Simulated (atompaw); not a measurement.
**PBEsol PAW (atompaw) dataset for W, scalar-relativistic all-electron reference.**

tungsten, PAW, made with atompaw 4.2.0.5 (PBEsol, scalar-relativistic). Core [Kr] 4d10 4f14, reference 5s2 5p6 5d4 6s1 6p1. Waves: 5s (bound): rc 2.00 bohr; 6s (bound): rc 1.50 bohr; 5p (bound): rc 1.90 bohr; 6p (bound): rc 2.95 bohr; 5d (bound): rc 2.95 bohr; 5d channel at 0.15 Ry: rc 2.95 bohr. Local part: bessel scheme, radius 2.80 bohr. Core correction: smooth core density matched at 2.35 bohr. Augmentation charge: sinc compensation charge, radius 2.30 bohr; PAW radius 2.95 bohr; waves and projectors: custom rrkj vanderbiltortho.

What the tests gave:

| Property | Result |
| --- | --- |
| Cutoffs needed | 25 Ry and 40 Ry (the cutoffs (Ry, on a coarse ladder) from which the occupation-weighted sum of valence levels, in a spherical-Bessel basis at the reference potential, stays within 10 and 1 mRy of its value at 400 Ry) |
| Ghost test | no extra level below or beside the all-electron valence levels (s, p, d, f tested) (spherical-Bessel basis up to 400 Ry, 20 bohr box) |
| Lowest eigenvalue of the overlap operator | 0.28 (d channel) |
| Overlap eigenvalues printed by atompaw (projector basis) | 0.0442, 0.546, 0.59, 6.39, 19.2, 42.6 |
| Share of each valence orbital outside the PAW sphere | 5s 0 %, 6s 50 %, 5p 0 %, 6p 82 %, 5d 14 % |

Generation and tests took about 9.9 s on one core of a shared server CPU.
